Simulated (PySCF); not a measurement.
Geometries of 3 isomers of C3H8N2OSi, from PBE0-D3(BJ)/def2-SVP geometry optimisation, gas phase (PySCF). One conformer each, no zero-point energy, no frequencies.

**Question.** Which isomer lies lowest at this level?
A.
```xyz
15
angstrom
C     -2.681    0.264    0.207
C     -1.478   -0.606   -0.059
O     -1.559   -1.788   -0.346
N     -0.255   -0.006    0.014
Si     1.185   -0.956   -0.302
C      2.530    0.365   -0.046
N      2.143    1.535    0.279
H     -2.804    0.990   -0.612
H     -2.562    0.832    1.142
H     -3.576   -0.366    0.264
H     -0.142    0.975    0.260
H      1.258   -1.480   -1.695
H      1.387   -2.072    0.664
H      3.603    0.114   -0.177
H      2.933    2.180    0.398
```
B.
```xyz
15
angstrom
O      3.483   -0.928    0.103
C      2.456   -0.484   -0.354
Si     0.723   -0.819    0.420
N      0.027    0.589    1.155
C     -0.978    1.183    0.288
C     -1.595    0.027   -0.501
N     -0.503   -0.886   -0.804
H      2.490    0.201   -1.253
H      0.894   -1.987    1.339
H      0.509    1.221    1.782
H     -1.758    1.701    0.872
H     -0.550    1.924   -0.417
H     -2.070    0.409   -1.421
H     -2.389   -0.451    0.107
H     -0.753   -1.716   -1.325
```
C.
```xyz
15
angstrom
O      2.863    0.480   -0.860
C      1.981   -0.351   -0.859
N      0.785   -0.163   -0.251
C     -0.277   -1.154   -0.165
C     -1.568   -0.369    0.070
N     -1.211    0.735    0.946
Si     0.378    1.348    0.591
H      2.084   -1.340   -1.372
H     -0.098   -1.842    0.681
H     -0.335   -1.754   -1.087
H     -2.325   -1.022    0.535
H     -1.979   -0.034   -0.905
H     -1.982    1.301    1.275
H      1.184    1.625    1.812
H      0.464    2.519   -0.330
```

**Answer.** C. That is `O=CN1CCN[SiH2]1`, 18.7 kcal/mol below the next.

```tsv
SMILES	atoms numbered as above	E (Eh)	relative (kcal/mol)	relative (kJ/mol)	dipole (D)
O=CN1CCN[SiH2]1	[O:1]=[CH:2][N:3]1[CH2:4][CH2:5][NH:6][SiH2:7]1	-592.62977	0.0	0.0	4.44
[H]/N=C/[SiH2]NC(C)=O	[H]/[N:7]=[CH:6]/[SiH2:5][NH:4][C:2]([CH3:1])=[O:3]	-592.59992	18.7	78.4	3.80
O=C[SiH]1NCCN1	[O:1]=[CH:2][SiH:3]1[NH:4][CH2:5][CH2:6][NH:7]1	-592.59346	22.8	95.3	3.27
```

As drawn, the lowest has a C(=O)–N unit, which the highest lacks; the highest has an Si–C bond, which the lowest lacks.

Cost: 3 timed runs behind this (PBE0-D3(BJ)/def2-SVP geometry optimisation; inputs of 15 atoms) took 90 s to 3.2 min of wall time each, on one thread of various Arm Neoverse and Intel Xeon processors. The hosts were shared with other jobs, which can slow a run.
